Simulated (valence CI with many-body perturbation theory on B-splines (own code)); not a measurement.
# E1 line list for Rn LXXXI

Calculated by relativistic CI+MBPT: four valence electrons over a frozen Dirac-Fock core [He], a basis of 11 s, 11 p, 9 d, 7 f, 5 g, 2 h, 1 i functions for each j, with the one-electron correlation potential Σ1, the two-electron term Σ2, the three-electron term Σ3, Breit, model QED; selected CI, second order for the rest (own B-spline code, finite nucleus).

The last digits are not significant, and no measured levels were compared; by estimate large intervals hold to a few tenths of a per cent, small ones and those within an open d or f shell to about a per cent.

Lines 1 to 50 of 227 in falling wavelength, among levels below 19430 eV, chosen from the strongest by gf and those to the six lowest levels. Wavelengths and rates use the calculated energies. Electric multipoles are in the length gauge, E1 and E2 with the static RPA response of the core. Weak lines are less certain than strong ones. Lines between different terms over intervals too small for the method are left out, as are lines whose strength nearly cancels. The highest levels of a list are the least certain.

Levels are named by their leading jj configuration (3d3/2^4 stands for four electrons in 3d with j = 3/2), which in mixed levels can hold well under half, so a name can repeat and another be missing. Letters in brackets count levels of one name in rising energy.

| λ vac (nm) | Upper | Lower | A (s⁻¹) | log gf | Branch % |
| --- | --- | --- | --- | --- | --- |
| 4.168 | (2s 2p1/2^2 3d5/2) J=3 | (2s 2p1/2^2 3p3/2) J=2 | 1.76e+11 | -0.49 | 0.0 |
| 4.101 | (2s 2p1/2 2p3/2^2) J=2 [a] | (2s^2 2p3/2^2) J=2 | 3.91e+09 | -2.31 | 0.0 |
| 4.030 | (2s^2 2p3/2 3d5/2) J=3 | (2s^2 2p3/2 3p3/2) J=2 | 1.27e+11 | -0.67 | 0.0 |
| 4.008 | (2s^2 2p1/2 3d5/2) J=3 | (2s^2 2p1/2 3p3/2) J=2 | 1.81e+11 | -0.52 | 0.0 |
| 3.971 | (2s 2p1/2^2 3d5/2) J=2 | (2s 2p1/2^2 3p3/2) J=1 | 1.76e+11 | -0.68 | 0.0 |
| 3.903 | (2s^2 2p3/2 3d5/2) J=4 | (2s^2 2p3/2 3p3/2) J=3 | 1.84e+11 | -0.42 | 2.6 |
| 3.554 | (2s 2p1/2 2p3/2^2) J=3 | (2s^2 2p3/2^2) J=2 | 2.14e+10 | -1.55 | 0.2 |
| 3.320 | (2s 2p1/2^2 2p3/2) J=2 | (2s^2 2p1/2 2p3/2) J=2 | 2.23e+10 | -1.73 | 44.6 |
| 3.171 | (2s 2p1/2^2 2p3/2) J=2 | (2s^2 2p1/2 2p3/2) J=1 | 2.75e+10 | -1.68 | 54.9 |
| 2.688 | (2s 2p1/2 2p3/2^2) J=1 [a] | (2s^2 2p3/2^2) J=2 | 4.52e+10 | -1.83 | 0.1 |
| 2.650 | (2s 2p1/2 2p3/2^2) J=2 [b] | (2s^2 2p3/2^2) J=2 | 3.52e+10 | -1.73 | 0.0 |
| 2.574 | (2s 2p1/2^2 2p3/2) J=1 | (2s^2 2p1/2 2p3/2) J=2 | 8.21e+10 | -1.61 | 0.1 |
| 2.483 | (2s 2p1/2^2 2p3/2) J=1 | (2s^2 2p1/2 2p3/2) J=1 | 1.80e+10 | -2.30 | 0.0 |
| 1.360 | (2s 2p1/2 2p3/2 3d3/2) J=3 [b] | (2s 2p1/2 2p3/2 3p1/2) J=2 [b] | 1.91e+12 | -0.43 | 0.1 |
| 1.355 | (2s 2p1/2 2p3/2 3d3/2) J=2 [d] | (2s 2p1/2 2p3/2 3p1/2) J=1 [c] | 2.57e+12 | -0.45 | 0.1 |
| 1.355 | (2s 2p1/2 2p3/2 3d3/2) J=1 [d] | (2s 2p1/2 2p3/2 3p1/2) J=1 [c] | 2.13e+12 | -0.76 | 0.1 |
| 1.349 | (2s^2 2p1/2 3d3/2) J=1 | (2s^2 2p1/2 3p1/2) J=0 | 2.53e+12 | -0.68 | 0.1 |
| 1.346 | (2s 2p1/2 2p3/2 3d3/2) J=2 [b] | (2s 2p1/2 2p3/2 3p1/2) J=2 [b] | 2.68e+12 | -0.44 | 0.1 |
| 1.329 | (2s 2p1/2 2p3/2 3d3/2) J=1 [b] | (2s 2p1/2 2p3/2 3p1/2) J=2 [b] | 3.53e+12 | -0.55 | 0.1 |
| 1.319 | (2s^2 2p3/2 3d3/2) J=2 | (2s^2 2p3/2 3p1/2) J=2 | 2.00e+12 | -0.58 | 0.1 |
| 1.317 | (2s^2 2p3/2 3d3/2) J=2 | (2s^2 2p3/2 3p1/2) J=1 | 2.05e+12 | -0.57 | 0.1 |
| 1.315 | (2s 2p1/2 2p3/2 3d3/2) J=2 [a] | (2s 2p1/2 2p3/2 3p1/2) J=2 [a] | 2.01e+12 | -0.58 | 0.2 |
| 1.313 | (2s 2p1/2^2 3d3/2) J=1 | (2s 2p1/2^2 3p1/2) J=0 | 2.82e+12 | -0.66 | 0.6 |
| 1.306 | (2s 2p1/2^2 3p3/2) J=1 | (2s 2p1/2^2 3s) J=0 | 4.13e+12 | -0.50 | 0.5 |
| 1.306 | (2s^2 2p3/2 3d3/2) J=3 | (2s^2 2p3/2 3p1/2) J=2 | 4.18e+12 | -0.13 | 0.1 |
| 1.305 | (2s 2p1/2 2p3/2 3p3/2) J=1 [a] | (2s 2p1/2 2p3/2 3s) J=1 [a] | 4.85e+12 | -0.43 | 0.8 |
| 1.304 | (2s 2p1/2 2p3/2 3d3/2) J=2 [c] | (2s 2p1/2 2p3/2 3p1/2) J=1 [b] | 3.04e+12 | -0.41 | 0.7 |
| 1.302 | (2s 2p1/2^2 3d3/2) J=2 | (2s 2p1/2^2 3p1/2) J=1 | 4.19e+12 | -0.27 | 0.8 |
| 1.302 | (2s 2p1/2 2p3/2 3d3/2) J=3 [c] | (2s 2p1/2 2p3/2 3p1/2) J=2 [c] | 4.22e+12 | -0.12 | 1.5 |
| 1.300 | (2s 2p1/2 2p3/2 3d3/2) J=3 [a] | (2s 2p1/2 2p3/2 3p1/2) J=2 [a] | 3.81e+12 | -0.17 | 0.4 |
| 1.299 | (2s 2p1/2 2p3/2 3d3/2) J=2 [a] | (2s 2p1/2 2p3/2 3p1/2) J=1 [a] | 2.11e+12 | -0.57 | 0.2 |
| 1.299 | (2s^2 2p1/2 3d3/2) J=2 | (2s^2 2p1/2 3p1/2) J=1 | 4.24e+12 | -0.27 | 0.9 |
| 1.299 | (2s 2p1/2 2p3/2 3p3/2) J=2 [b] | (2s 2p1/2 2p3/2 3s) J=2 [b] | 1.93e+12 | -0.61 | 0.2 |
| 1.297 | (2s^2 2p3/2 3d3/2) J=1 | (2s^2 2p3/2 3p1/2) J=1 | 3.50e+12 | -0.58 | 0.1 |
| 1.296 | (2s 2p1/2 2p3/2 3d3/2) J=4 | (2s 2p1/2 2p3/2 3p1/2) J=3 | 4.23e+12 | -0.02 | 4.0 |
| 1.293 | (2s 2p1/2 2p3/2 3d3/2) J=1 [a] | (2s 2p1/2 2p3/2 3p1/2) J=1 [a] | 3.63e+12 | -0.56 | 0.4 |
| 1.292 | (2s^2 2p3/2 3p3/2) J=1 | (2s^2 2p3/2 3s) J=1 | 5.26e+12 | -0.40 | 20.7 |
| 1.290 | (2s 2p1/2 2p3/2 3d3/2) J=1 [c] | (2s 2p1/2 2p3/2 3p1/2) J=0 | 2.87e+12 | -0.67 | 0.3 |
| 1.290 | (2s 2p1/2 2p3/2 3p3/2) J=2 [c] | (2s 2p1/2 2p3/2 3s) J=1 [c] | 5.47e+12 | -0.17 | 0.9 |
| 1.289 | (2s^2 2p3/2 3d5/2) J=2 | (2s 2p1/2 2p3/2 3s) J=2 [b] | 2.14e+12 | -0.57 | 0.1 |
| 1.289 | (2s 2p1/2 2p3/2 3p3/2) J=3 [c] | (2s 2p1/2 2p3/2 3s) J=2 [c] | 5.53e+12 | -0.02 | 1.1 |
| 1.289 | (2s 2p1/2 2p3/2 3p3/2) J=4 | (2s 2p1/2 2p3/2 3s) J=3 | 3.97e+12 | -0.05 | 51.9 |
| 1.283 | (2s 2p1/2 2p3/2 3d3/2) J=3 [b] | (2s 2p1/2 2p3/2 3p1/2) J=3 | 2.13e+12 | -0.43 | 0.1 |
| 1.281 | (2s 2p1/2 2p3/2 3p3/2) J=3 [b] | (2s 2p1/2 2p3/2 3s) J=2 [b] | 1.80e+12 | -0.51 | 0.1 |
| 1.281 | (2s 2p1/2 2p3/2 3p3/2) J=2 [a] | (2s 2p1/2 2p3/2 3s) J=1 [a] | 2.78e+12 | -0.47 | 0.5 |
| 1.278 | (2s^2 2p3/2 3p3/2) J=3 | (2s^2 2p3/2 3s) J=2 | 6.64e+12 | 0.06 | 28.3 |
| 1.275 | (2s 2p1/2 2p3/2 3p3/2) J=3 [a] | (2s 2p1/2 2p3/2 3s) J=2 [a] | 6.57e+12 | 0.05 | 9.3 |
| 1.270 | (2s 2p1/2 2p3/2 3p3/2) J=1 [b] | (2s 2p1/2 2p3/2 3s) J=2 [b] | 5.28e+12 | -0.42 | 0.5 |
| 1.261 | (2s 2p1/2 2p3/2 3p3/2) J=2 [d] | (2s 2p1/2 2p3/2 3s) J=2 [c] | 2.69e+12 | -0.49 | 0.6 |
| 1.259 | (2s^2 2p1/2 3p3/2) J=2 | (2s^2 2p1/2 3s) J=1 | 6.90e+12 | -0.09 | 44.4 |

The calculation behind this needed 3.4 min on one thread of Arm Neoverse V2. The host was shared with other jobs, which can slow a run.
